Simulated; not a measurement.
Born–Oppenheimer molecular dynamics of CH₅AsO (8 atoms, charge 0, multiplicity 1). It starts at the highest image of a converged band. Of that band: The profile has 2 maxima (images 4, 7) with wells between them (image 5): this band takes more than one step, which may be the mechanism or a detour left from its start path. Neighbouring images differ by up to 1.4 eV, so the band resolves the path poorly. A vibrational analysis at the climbing image gives one clearly imaginary mode, 1431i cm⁻¹: a first-order saddle point.

Computed with RKS PBE0-D4/def2-SVP.

| Property | Result |
| --- | --- |
| ensemble | NVE (velocity Verlet) |
| time step | 0.5 fs |
| steps asked | 200 |
| starting velocities drawn for | 100 K |
| seed | 11808 |

Frames 0.5 fs apart, positions in Å, forces in eV/Å.

Velocities at 85.0 fs (Å/ps):

```
C 2.16 3.40 2.23
O 11.80 -13.47 -5.64
As -2.38 0.88 0.88
H 5.77 1.19 2.54
H -5.98 26.84 3.29
H -22.87 -6.77 -1.19
H 8.84 97.88 7.73
H -22.14 -11.45 -14.92
```

```xyz
8
Properties=species:S:1:pos:R:3:forces:R:3 time_fs=85.0 energy_less_start_eV=-0.879 T=1234
C -0.363 0.833 -0.250 1.37 -0.30 0.51
O -0.508 -0.168 0.727 1.35 -0.88 0.50
As 0.268 -1.927 0.498 -2.03 0.46 -1.18
H -0.850 0.547 -1.194 -0.33 0.28 -0.10
H 0.705 1.045 -0.489 -0.19 -0.16 -0.03
H -0.701 1.787 0.190 -0.54 -0.13 -0.24
H 1.731 -2.507 0.554 0.52 1.35 0.58
H 0.572 -1.482 -0.946 -0.15 -0.62 -0.05
8
Properties=species:S:1:pos:R:3:forces:R:3 time_fs=85.5 energy_less_start_eV=-0.978 T=1362
C -0.362 0.835 -0.249 1.28 -0.39 0.51
O -0.502 -0.174 0.724 1.31 -0.77 0.49
As 0.267 -1.927 0.498 -2.04 0.56 -1.25
H -0.847 0.548 -1.193 -0.32 0.27 -0.11
H 0.702 1.058 -0.488 -0.12 -0.17 -0.03
H -0.713 1.783 0.189 -0.54 -0.13 -0.19
H 1.736 -2.457 0.559 0.60 1.29 0.57
H 0.561 -1.489 -0.953 -0.16 -0.65 0.00
8
Properties=species:S:1:pos:R:3:forces:R:3 time_fs=86.0 energy_less_start_eV=-1.082 T=1495
C -0.361 0.836 -0.248 1.15 -0.49 0.49
O -0.496 -0.181 0.721 1.26 -0.64 0.47
As 0.266 -1.926 0.499 -2.02 0.64 -1.30
H -0.846 0.550 -1.192 -0.30 0.25 -0.11
H 0.699 1.071 -0.486 -0.04 -0.18 -0.02
H -0.727 1.780 0.188 -0.52 -0.13 -0.14
H 1.742 -2.403 0.565 0.64 1.23 0.56
H 0.549 -1.497 -0.961 -0.17 -0.68 0.04
8
Properties=species:S:1:pos:R:3:forces:R:3 time_fs=86.5 energy_less_start_eV=-1.188 T=1632
C -0.359 0.838 -0.246 0.99 -0.59 0.47
O -0.490 -0.188 0.719 1.20 -0.52 0.45
As 0.264 -1.926 0.499 -1.96 0.71 -1.33
H -0.845 0.552 -1.192 -0.27 0.23 -0.10
H 0.695 1.083 -0.485 0.04 -0.18 -0.02
H -0.741 1.775 0.186 -0.49 -0.14 -0.09
H 1.750 -2.347 0.572 0.65 1.18 0.54
H 0.537 -1.506 -0.968 -0.17 -0.70 0.07
8
Properties=species:S:1:pos:R:3:forces:R:3 time_fs=87.0 energy_less_start_eV=-1.297 T=1773
C -0.357 0.839 -0.245 0.81 -0.67 0.44
O -0.483 -0.196 0.716 1.13 -0.39 0.42
As 0.263 -1.925 0.499 -1.84 0.77 -1.35
H -0.844 0.554 -1.192 -0.22 0.21 -0.07
H 0.691 1.095 -0.483 0.12 -0.17 -0.01
H -0.757 1.771 0.184 -0.45 -0.16 -0.04
H 1.760 -2.287 0.581 0.61 1.13 0.51
H 0.525 -1.518 -0.975 -0.16 -0.72 0.10
8
Properties=species:S:1:pos:R:3:forces:R:3 time_fs=87.5 energy_less_start_eV=-1.406 T=1913
C -0.355 0.841 -0.243 0.60 -0.76 0.40
O -0.477 -0.203 0.713 1.05 -0.25 0.38
As 0.261 -1.925 0.500 -1.66 0.82 -1.34
H -0.844 0.558 -1.191 -0.17 0.19 -0.03
H 0.688 1.107 -0.482 0.20 -0.17 0.00
H -0.774 1.766 0.183 -0.39 -0.19 0.00
H 1.771 -2.225 0.591 0.51 1.08 0.48
H 0.512 -1.531 -0.982 -0.15 -0.73 0.12
8
Properties=species:S:1:pos:R:3:forces:R:3 time_fs=88.0 energy_less_start_eV=-1.513 T=2050
C -0.353 0.842 -0.242 0.39 -0.82 0.37
O -0.470 -0.210 0.711 0.96 -0.10 0.34
As 0.260 -1.924 0.500 -1.41 0.85 -1.32
H -0.845 0.561 -1.191 -0.11 0.16 0.01
H 0.685 1.118 -0.481 0.26 -0.16 0.01
H -0.791 1.761 0.181 -0.32 -0.23 0.04
H 1.783 -2.160 0.602 0.36 1.02 0.43
H 0.499 -1.546 -0.989 -0.13 -0.73 0.13
8
Properties=species:S:1:pos:R:3:forces:R:3 time_fs=88.5 energy_less_start_eV=-1.613 T=2178
C -0.351 0.843 -0.240 0.18 -0.88 0.33
O -0.463 -0.217 0.709 0.85 0.05 0.29
As 0.258 -1.924 0.500 -1.11 0.89 -1.27
H -0.846 0.565 -1.191 -0.05 0.14 0.05
H 0.683 1.129 -0.479 0.31 -0.15 0.03
H -0.810 1.755 0.179 -0.23 -0.27 0.07
H 1.796 -2.093 0.614 0.15 0.94 0.36
H 0.485 -1.562 -0.996 -0.10 -0.72 0.14
8
Properties=species:S:1:pos:R:3:forces:R:3 time_fs=89.0 energy_less_start_eV=-1.703 T=2294
C -0.348 0.843 -0.238 -0.01 -0.92 0.30
O -0.456 -0.224 0.706 0.73 0.22 0.24
As 0.257 -1.923 0.500 -0.76 0.92 -1.21
H -0.847 0.570 -1.191 0.02 0.10 0.08
H 0.682 1.139 -0.478 0.33 -0.14 0.05
H -0.829 1.748 0.177 -0.14 -0.32 0.09
H 1.810 -2.024 0.626 -0.09 0.84 0.29
H 0.472 -1.581 -1.002 -0.07 -0.71 0.15
8
Properties=species:S:1:pos:R:3:forces:R:3 time_fs=89.5 energy_less_start_eV=-1.779 T=2392
C -0.346 0.844 -0.236 -0.19 -0.95 0.27
O -0.448 -0.231 0.704 0.60 0.40 0.19
As 0.255 -1.922 0.500 -0.37 0.96 -1.12
H -0.848 0.574 -1.190 0.08 0.07 0.11
H 0.681 1.149 -0.476 0.32 -0.14 0.08
H -0.849 1.741 0.175 -0.04 -0.36 0.12
H 1.823 -1.952 0.640 -0.35 0.71 0.21
H 0.458 -1.601 -1.007 -0.04 -0.69 0.15
8
Properties=species:S:1:pos:R:3:forces:R:3 time_fs=90.0 energy_less_start_eV=-1.837 T=2467
C -0.344 0.844 -0.235 -0.34 -0.98 0.25
O -0.441 -0.238 0.702 0.45 0.58 0.13
As 0.253 -1.922 0.500 0.03 1.01 -1.02
H -0.848 0.579 -1.190 0.14 0.03 0.13
H 0.681 1.159 -0.474 0.29 -0.14 0.11
H -0.868 1.733 0.174 0.07 -0.40 0.14
H 1.835 -1.879 0.654 -0.63 0.55 0.12
H 0.444 -1.622 -1.013 -0.01 -0.66 0.14
8
Properties=species:S:1:pos:R:3:forces:R:3 time_fs=90.5 energy_less_start_eV=-1.876 T=2516
C -0.342 0.844 -0.233 -0.47 -0.99 0.24
O -0.433 -0.245 0.699 0.29 0.78 0.07
As 0.252 -1.921 0.500 0.43 1.06 -0.91
H -0.849 0.584 -1.188 0.19 -0.02 0.13
H 0.682 1.169 -0.472 0.23 -0.14 0.14
H -0.887 1.724 0.173 0.18 -0.43 0.16
H 1.846 -1.805 0.668 -0.89 0.36 0.03
H 0.430 -1.645 -1.018 0.03 -0.62 0.14
```

Of the whole run (100 fs, mean temperature of the second half 1315 K): The conserved energy stayed within 0.29 meV per atom of its start (net change -0.01 meV per atom), so the integration is sound. The system heated up, since it started high on the potential surface and ran downhill. A run of 0.1 ps of so small a system gives no equilibrium averages. The orbitals stay closed-shell, which can raise the energy where a bond breaks towards radicals; this wasn't checked here.

Run time: 4.5 min on 2 threads of Arm Neoverse V2, on a shared host, peak memory 0.17 GiB.
